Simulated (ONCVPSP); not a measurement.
# Cutoff test, I (Z = 53), ONCV

- Element: I
- Generator: ONCVPSP 4.0.1
- Type: optimised norm-conserving Vanderbilt (ONCV)
- Functional: PBE
- Relativity: scalar-relativistic
- Frozen core: [Kr] 4d10
- Valence charge: 7
- Reference configuration: 5s2 5p5
- Partial waves: 5s: rc 1.75 bohr, ncon 4, nbas 8, qcut 3.1 1/bohr, 3 projectors, debl 0.6 Ha; 5p: rc 1.75 bohr, ncon 4, nbas 8, qcut 4.2 1/bohr, local; d scattering state at 0.04 Ha: rc 2.15 bohr, ncon 4, nbas 9, qcut 4.4 1/bohr, 2 projectors, debl 1.6 Ha
- Local potential: the p channel
- Core correction: none

In the s channel the program set the typed energies aside and used -0.640, 0.250, 0.850 Ha.

Question: For each optimised wave give the share of its norm inside rc, the residual kinetic energy above qcut (Ha) and the cutoffs (Ha) for errors of 10, 1, 0.1 and 0.01 mHa per electron.

Answer:

```csv
wave,norm inside rc,residual KE,10 mHa,1 mHa,0.1 mHa,0.01 mHa
5s,0.407,2.2e-02,6.3,43.1,55.9,65.2
s projector 2,0.102,1.3e-02,5.1,21.8,69.8,81.9
s projector 3,0.075,1.7e-02,5.5,15.9,66.2,99.9
5p,0.213,4.9e-04,4.6,8.0,18.6,63.4
d projector 1,0.009,3.3e-05,0.7,1.9,6.0,38.1
d projector 2,0.275,7.5e-02,51.2,82.6,102.2,148.2
```

The occupied waves need 43 Ha and 56 Ha for 1 and 0.1 mHa. Rows with under 1 % of the norm inside rc give no meaningful cutoff. Note: ghosts flagged at negative energy: s at -166.0 eV, d at -230.9 eV; no localised positive-energy state flagged. A true bound ghost makes a file unfit for plane-wave use.

Cost: the ONCVPSP run behind this took 4.3 s of wall time on one thread (processor not recorded).
